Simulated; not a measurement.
# Worked example: GeH2(CH3)Cl + CH7Si2 → GeH2(CH3) + CH7ClSi2

Species: GeH2(CH3)Cl, singlet; CH7Si2 `[SiH2]C[SiH3]`, doublet; GeH2(CH3), doublet; CH7ClSi2 `[SiH3]C[SiH2]Cl`, singlet. A radical takes Cl: the energy is the difference in strength between the Ge–Cl bond broken and the Si–Cl bond made.

Shapes, held fixed at every level: PBE0-D4/def2-TZVP. Flexible molecules stand in one conformer, not always the lowest. Programs: an electronic-structure code. The zero-point and thermal change to 298 K, harmonic and unscaled (PBE0-D4/def2-TZVP), is +1.0 kJ/mol.

At CCSD(T)/def2-TZVPP; 1 Eh = 2625.50 kJ/mol:

```
    species   energy (Eh)
GeH2(CH3)Cl  -2576.418441
     CH7Si2   -620.292306
  GeH2(CH3)  -2116.594407
   CH7ClSi2  -1080.133570
```

Work out ΔH(298 K) of the reaction at this level.


1. Products less reactants: (-2116.594407) + (-1080.133570) − [(-2576.418441) + (-620.292306)] = -0.017230 Eh = -45.2 kJ/mol.
2. With the thermal change: -45.2 + (+1.0) = -44.2 kJ/mol.

Other levels give -47.0 (B2PLYP/def2-TZVPP) to -40.8 kJ/mol (CCSD(T)/def2-SVP). No measured value is set beside it here. Open shells run unrestricted. Relativity is left out for Ge. Outer-core shells of Ge are correlated, in sets that cover them unevenly.

Timing: 20 timed runs behind this (inputs of 7 to 11 atoms) took 1.7 s to 3.5 min of wall time each (median 5.8 s), on 2 to 4 threads of Intel Xeon Platinum 8581C (where recorded). Some hosts were shared with other jobs. The program was a development build.
